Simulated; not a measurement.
The numbers below are computed, except where a source is named.
Species: Cd. Configuration: [Kr] 4d10 5s2.

Level of theory: scalar-relativistic Kohn-Sham, SOGGA, spin-polarised, spherical densities, finite nucleus; Fermi nuclear charge, rms radius 4.6087 fm (a radial shooting solver on a logarithmic mesh with Libxc functionals).

Energy parts (hartree):
total: -5591.56683
kinetic: 5817.98530
electron-nucleus: -13522.83614
Hartree: 2264.58929
exchange-correlation: -151.30527

Orbitals (lengths in bohr, moments of r in powers of bohr; <r^-3> diverges for s and p1/2; r(90%) holds 90 % of the orbital's charge):
| orbital | occ. | eigenvalue (hartree) | r(90%) | <r^-3> |
|---|---|---|---|---|
| 1s | 2 | -974.2060 | 0.0546 | - |
| 2s | 2 | -144.6362 | 0.203 | - |
| 2p | 6 | -129.8093 | 0.187 | 4065 |
| 3s | 2 | -26.94519 | 0.528 | - |
| 3p | 6 | -22.08081 | 0.537 | 735.4 |
| 3d | 10 | -14.46000 | 0.529 | 100.8 |
| 4s | 2 | -3.88448 | 1.28 | - |
| 4p | 6 | -2.45498 | 1.42 | 125.2 |
| 4d | 10 | -0.42762 | 2.07 | 10.25 |
| 5s | 2 | -0.20496 | 4.39 | - |

The highest occupied level is 5s at -5.577 eV. The electron density at the nucleus is 1.634e+05 e/bohr^3 (large components only).

Time and hardware: the run behind this needed 0.27 s of wall time on one thread of Arm Neoverse N1. The host was shared with other jobs, which can slow a run.
